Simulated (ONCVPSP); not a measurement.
# curium (Cm): variants of one ONCV potential

Base potential:

Cm, optimised norm-conserving Vanderbilt (ONCV), made with ONCVPSP 4.0.1 (LDA (Perdew-Wang 92), scalar-relativistic). Core [Xe] 4f14 5d10, reference 5f7 6s2 6p6 6d1 (charge +2). Waves: 6s: rc 1.45 bohr, ncon 4, nbas 8, qcut 4.4 1/bohr, 2 projectors, debl 3.5 Ha; 6p: rc 2.70 bohr, ncon 4, nbas 7, qcut 5.8 1/bohr, 2 projectors, debl 1.8 Ha; 6d: rc 3.05 bohr, ncon 4, nbas 9, qcut 5.6 1/bohr, 2 projectors, debl 2.1 Ha; 5f: rc 1.30 bohr, ncon 3, nbas 7, qcut 11.8 1/bohr, 2 projectors, debl 3.1 Ha. Local part: polynomial inside 0.95 bohr (lpopt 1, dvloc0 6 Ha). Core correction: Teter function, fcfact 2.75, rcfact 1.3.

In the p channel the program set the typed energies aside and used -1.472, 0.050 Ha.

All-electron outer shells of the reference configuration (LDA (PZ), scalar-relativistic, ld1.x):

```
shell  level (eV)  outermost node (bohr)  outermost maximum (bohr)
   6s      -70.31                   0.71                      1.23
   6p      -40.05                   0.82                      1.49
   5f      -20.89                   0.40                      0.91
   6d      -14.80                   0.98                      2.14
```

Cutoffs, loose and tight: the cutoffs (Ha) at which the residual kinetic energy of the hardest occupied pseudo-wave falls to 1 and 0.1 mHa per electron. They do not see the model core or the augmentation charge, which bear on the density cutoff. Test errors are all-electron minus pseudo excitation energies from the reference, over the configurations 5f7 6s2 6p6 6d1 7s2; 5f7 6s2 6p6 6d1 7s1; 5f7 6s2 6p6 6d0; 5f6 6s2 6p6 6d2 7s1. A dash means not determined; rows that change the core or the reference have their own tests.

A true bound ghost makes a file unfit for plane-wave use even where its test errors are small: the radial tests pick states by their node count and pass the ghost by.

| change | outcome | cutoff, loose | cutoff, tight | bound ghosts | GHOST(+) flags above zero | largest test error (meV) |
| --- | --- | --- | --- | --- | --- | --- |
| base | generated, projector energies reset by the program | 76 Ha | 88 Ha | s, p | d | +94 |
| core correction Teter function, fcfact 2.75, rcfact 1.34 | generated, projector energies reset by the program | 76 Ha | 88 Ha | s, p | d | +93 |
| p: qcut 4.5 | generated, projector energies reset by the program | 76 Ha | 88 Ha | s, p | d | +96 |
| core correction Teter function, fcfact 1.75, rcfact 1.15 | generated, projector energies reset by the program | 76 Ha | 88 Ha | s, p | d | +100 |

Run times: 4 timed runs behind this took 6.7 to 6.8 s of wall time each, on one thread (processor not recorded).
